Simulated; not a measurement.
`C[CH](C)[Zn][Cl]`, 12 atoms. Total charge 0; spin multiplicity 1. For Zn the d shell is correlated and the shells below it are frozen. Scalar relativity is left out up to krypton. All runs use 4 threads of an Intel Xeon Platinum 8488C on a shared host. Correlated methods freeze the cores.

(1) Give the basis size and wall time and peak host memory of each of these runs. RKS PBE0-D4/def2-TZVP relaxation (6 steps); RKS PBE0-D4/def2-SVP energy; RKS PBE0-D4/def2-TZVPP energy; RKS r2SCAN0-D4/def2-TZVPP energy; RKS B3LYP-D4/def2-TZVPP energy and forces; RKS PBE0-D4/def2-QZVPP energy; direct RPA on PBE orbitals with 3s3p of Cu, Zn/def2-TZVPP energy; RKS PBE0-D4/def2-TZVP frequencies; RHF-CCSD(T) with 3s3p of Cu, Zn/def2-SVP energy; RHF-CCSD(T) with 3s3p of Cu, Zn/def2-TZVPP energy; RHF-MP2 with 3s3p of Cu, Zn/def2-QZVPP energy; RKS ωB97M-V/def2-QZVPP energy. (Estimate.)

Results:

(1) The calculation gave: Other jobs shared the machine, so times are rough.

```tsv
level	job	functions	wall time	peak host memory (GiB)
RKS PBE0-D4/def2-SVP	energy	126	1.2 s	0.61
RKS PBE0-D4/def2-TZVPP	energy	297	3.6 s	1.1
RKS r2SCAN0-D4/def2-TZVPP	energy	297	5.5 s	1.1
direct RPA on PBE orbitals with 3s3p of Cu, Zn/def2-TZVPP	energy	297	5.5 s	0.86
RKS B3LYP-D4/def2-TZVPP	energy and forces	297	6 s	1.1
RHF-CCSD(T) with 3s3p of Cu, Zn/def2-SVP	energy	126	7.5 s	0.76
RKS PBE0-D4/def2-QZVPP	energy	551	10 s	2.7
RKS ωB97M-V/def2-QZVPP	energy	551	19 s	3.1
RKS PBE0-D4/def2-TZVP	relaxation (6 steps)	220	24 s	0.74
RHF-MP2 with 3s3p of Cu, Zn/def2-QZVPP	energy	551	26 s	4.3
RKS PBE0-D4/def2-TZVP	frequencies	220	3.1 min	0.76
RHF-CCSD(T) with 3s3p of Cu, Zn/def2-TZVPP	energy	297	4 min	9.8
```

B3LYP here is the variant with VWN-RPA as its local correlation; programs differ in this.
